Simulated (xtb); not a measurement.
xtb input (GFN1-xTB):

```bash
xtb mol.xyz --gfn 1 --sp --chrg -1 --uhf 0
```
mol.xyz:
```
6

S     -0.25938352     1.85037227    -0.10286481
B     -0.02007614     0.14321775    -0.00796168
S      1.69434816    -0.60639449    -0.13030575
S     -1.46499843    -1.02972482     0.22125994
H      1.42259766    -1.92036957    -0.01079272
H     -0.84167640    -2.22376645     0.24117111
```

Output:

```
           -------------------------------------------------
          |                Calculation Setup                |
           -------------------------------------------------

           -------------------------------------------------
          |                 G F N 1 - x T B                 |
           -------------------------------------------------

        Reference                      10.1021/acs.jctc.7b00118
      * Hamiltonian:
        H0-scaling (s, p, d)           1.850000    2.250000    2.000000
        zeta-weighting                 0.000000
      * Dispersion:
        s8                             2.400000
        a1                             0.630000
        a2                             5.000000
        s9                             0.000000
      * Repulsion:
        kExp                           1.500000
        rExp                           1.000000
      * Coulomb:
        alpha                          2.000000
        third order                    atomic
        anisotropic                    false
      * Halogen bond correction:
        rad-scale                      1.300000
        damping                        0.440000

          ...................................................
          :                      SETUP                      :
          :.................................................:
          :  # basis functions                  38          :
          :  # atomic orbitals                  35          :
          :  # shells                           15          :
          :  # electrons                        24          :
          :  # halogen bonds                     0          :
          :  max. iterations                   250          :
          :  Hamiltonian                  GFN1-xTB          :
          :  restarted?                      false          :
          :  GBSA solvation                  false          :
          :  PC potential                    false          :
          :  electronic temp.          300.0000000     K    :
          :  accuracy                    1.0000000          :
          :  -> integral cutoff          0.2500000E+02      :
          :  -> integral neglect         0.1000000E-07      :
          :  -> SCF convergence          0.1000000E-05 Eh   :
          :  -> wf. convergence          0.2000000E-04 e    :
          :  Broyden damping             0.4000000          :
          :  net charge                         -1          :
          :  unpaired electrons                  0          :
          ...................................................

 iter      E             dE          RMSdq      gap      omega  full diag
   1    -13.8881160 -0.138881E+02  0.647E+00    5.23       0.0  T
   2    -13.9163344 -0.282183E-01  0.362E+00    4.09       1.0  T
   3    -13.9164900 -0.155615E-03  0.129E+00    3.95       1.0  T
   4    -13.9166338 -0.143829E-03  0.118E-01    4.05       1.0  T
   5    -13.9166750 -0.411940E-04  0.739E-03    4.01       5.5  T
   6    -13.9166753 -0.240546E-06  0.194E-03    4.01      21.0  T
   7    -13.9166753 -0.140913E-07  0.149E-04    4.01     273.6  T
   8    -13.9166753  0.209202E-09  0.307E-04    4.01     133.1  T
   9    -13.9166753 -0.286278E-09  0.554E-07    4.01   73715.4  T

   *** convergence criteria satisfied after 9 iterations ***

         #    Occupation            Energy/Eh            Energy/eV
      -------------------------------------------------------------
         1        2.0000           -0.6365163             -17.3205
       ...           ...                  ...                  ...
         6        2.0000           -0.3115742              -8.4784
         7        2.0000           -0.2295118              -6.2453
         8        2.0000           -0.2281215              -6.2075
         9        2.0000           -0.2069793              -5.6322
        10        2.0000           -0.1965449              -5.3483
        11        2.0000           -0.1436621              -3.9092
        12        2.0000           -0.1249416              -3.3998 (HOMO)
        13                          0.0225083               0.6125 (LUMO)
        14                          0.0350923               0.9549
        15                          0.0718094               1.9540
        16                          0.0820250               2.2320
        17                          0.1268997               3.4531
       ...                                ...                  ...
        35                          0.8079486              21.9854
      -------------------------------------------------------------
                  HL-Gap            0.1474499 Eh            4.0123 eV
             Fermi-level           -0.0512167 Eh           -1.3937 eV

 SCC (total)                   0 d,  0 h,  0 min,  0.006 sec
 SCC setup                      ...        0 min,  0.000 sec (  0.977%)
 Dispersion                     ...        0 min,  0.000 sec (  0.397%)
 classical contributions        ...        0 min,  0.000 sec (  0.151%)
 integral evaluation            ...        0 min,  0.002 sec ( 25.310%)
 iterations                     ...        0 min,  0.002 sec ( 33.730%)
 molecular gradient             ...        0 min,  0.002 sec ( 37.505%)
 printout                       ...        0 min,  0.000 sec (  1.803%)

         :::::::::::::::::::::::::::::::::::::::::::::::::::::
         ::                     SUMMARY                     ::
         :::::::::::::::::::::::::::::::::::::::::::::::::::::
         :: total energy             -13.859414082349 Eh    ::
         :: gradient norm              0.023101240846 Eh/a0 ::
         :: HOMO-LUMO gap              4.012315068860 eV    ::
         ::.................................................::
         :: SCC energy               -13.916675277669 Eh    ::
         :: -> electrostatic           0.157752077580 Eh    ::
         :: repulsion energy           0.060028353457 Eh    ::
         :: dispersion energy         -0.002767158137 Eh    ::
         :: halogen bond corr.         0.000000000000 Eh    ::
         :: add. restraining           0.000000000000 Eh    ::
         :: total charge              -1.000000000000 e     ::
         :::::::::::::::::::::::::::::::::::::::::::::::::::::

           -------------------------------------------------
          |                Property Printout                |
           -------------------------------------------------

    * Orbital Energies and Occupations

         #    Occupation            Energy/Eh            Energy/eV
      -------------------------------------------------------------
         1        2.0000           -0.6365163             -17.3205
         2        2.0000           -0.6359450             -17.3049
         3        2.0000           -0.5446330             -14.8202
         4        2.0000           -0.3422455              -9.3130
         5        2.0000           -0.3222889              -8.7699
         6        2.0000           -0.3115742              -8.4784
         7        2.0000           -0.2295118              -6.2453
         8        2.0000           -0.2281215              -6.2075
         9        2.0000           -0.2069793              -5.6322
        10        2.0000           -0.1965449              -5.3483
        11        2.0000           -0.1436621              -3.9092
        12        2.0000           -0.1249416              -3.3998 (HOMO)
        13                          0.0225083               0.6125 (LUMO)
        14                          0.0350923               0.9549
        15                          0.0718094               1.9540
        16                          0.0820250               2.2320
        17                          0.1268997               3.4531
Note: The following floating-point exceptions are signalling: IEEE_DENORMAL
normal termination of xtb
        18                          0.1311503               3.5688
        19                          0.1402619               3.8167
        20                          0.1838105               5.0017
        21                          0.1956997               5.3253
        22                          0.1968574               5.3568
        23                          0.1993083               5.4235
       ...                                ...                  ...
        35                          0.8079486              21.9854
      -------------------------------------------------------------
                  HL-Gap            0.1474499 Eh            4.0123 eV
             Fermi-level           -0.0512167 Eh           -1.3937 eV

  Mulliken/CM5 charges         n(s)   n(p)   n(d)
     1S    -0.63563 -0.56777   1.913  4.736 -0.013
     2B     0.22925  0.05959   0.995  1.776  0.000
     3S    -0.34653 -0.36457   1.911  4.440 -0.005
     4S    -0.34653 -0.36457   1.911  4.440 -0.005
     5H     0.04971  0.11866   0.950  0.000  0.000
     6H     0.04971  0.11866   0.950  0.000  0.000

Wiberg/Mayer (AO) data.
largest (>0.10) Wiberg bond orders for each atom

 ---------------------------------------------------------------------------
     #   Z sym  total        # sym  WBO       # sym  WBO       # sym  WBO
 ---------------------------------------------------------------------------
     1  16 S    1.791 --     2 B    1.604
     2   5 B    3.486 --     1 S    1.604     4 S    0.936     3 S    0.936
     3  16 S    2.046 --     5 H    0.983     2 B    0.936
     4  16 S    2.046 --     6 H    0.983     2 B    0.936
     5   1 H    1.018 --     3 S    0.983
     6   1 H    1.018 --     4 S    0.983
 ---------------------------------------------------------------------------

Topologies differ in total number of bonds
Writing topology from bond orders to xtbtopo.mol

 dipole moment from electron density (au)
     X       Y       Z
   0.2817  -2.0095   0.1117  total (Debye):    5.165

           -------------------------------------------------
          | TOTAL ENERGY              -13.859414082349 Eh   |
          | GRADIENT NORM               0.023101240846 Eh/α |
          | HOMO-LUMO GAP               4.012315068860 eV   |
           -------------------------------------------------

------------------------------------------------------------------------
------------------------------------------------------------------------
 total:
 SCF:
```
